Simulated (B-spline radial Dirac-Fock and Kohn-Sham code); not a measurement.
**X-ray emission lines of Sg⁹²⁺**

System: the Sg⁹²⁺ ion, [Ne] 3s2 3p2 (predicted ground configuration).

Calculated with a radial B-spline solver, using Dirac-Fock (average of configuration) total-energy differences with a finite nucleus, the Breit interaction including its frequency dependence, and self-energy and vacuum-polarisation corrections. A line energy is the difference of two single-hole energies; the list is a selection of electric-dipole transitions between resolved j subshells. Correlation energy is missing from these numbers.

```csv
line,energy (eV),wavelength (Å)
Kα1,141397.3,0.087685
Kα2,133345.3,0.092980
Lη,24510.1,0.50585
Lℓ,16458.1,0.75333
```
